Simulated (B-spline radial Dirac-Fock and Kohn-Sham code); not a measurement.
These are calculated numbers from a radial atomic solver; the model is Dirac-Fock energy differences between relaxed states, corrected for Breit and QED terms. No correlation.

**Question.** Identify the element and charge state from the binding energies below (tabulated ground configuration; the least bound level is included).

```csv
level,binding energy (eV)
1s,138397.0
2s,26796.6
3s,6993.0
3p3/2,5273.7
4p1/2,1697.8
5p1/2,361.8
7s,5.26
```

**Answer.** Es: Z = 99 with 99 electrons, [Rn] 5f11 7s2. The hydrogen-like estimate √(E/Ry) = 100.9 for the K level lies 1.9 above Z (screening lowers it, relativity raises it); the outermost level, at 5.26 eV, fixes the charge.
